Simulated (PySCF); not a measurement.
## Removing the step error of a finite difference

System: H3AlF3N, singlet, at a GFN2-xTB geometry (such geometries of metal compounds can be far from the true shape), atoms displaced at random by about 0.03 Å a coordinate. Level: PySCF with PBE0/6-31G, gradient. Sums are taken with unrounded values, so a last digit can differ.

Central differences of the energy along x of atom 2 gave a gradient component of -0.066936 Eh/bohr at step 0.05 and -0.073201 Eh/bohr at step 0.2 (atomic units).

### Question
Extrapolate to zero step.

### Answer
The leading error of a symmetric difference goes as h², so A(h) = A0 + c h². Then c = (-0.073201 - (-0.066936))/(0.2² - 0.05²) = -0.167 (atomic units) and A0 = -0.066936 - c × 0.05² = -0.066518 Eh/bohr. The analytic value from the same program and level (with grid response) is -0.066520 Eh/bohr: the smaller step missed it by -0.000416, the extrapolation by 0.000002.
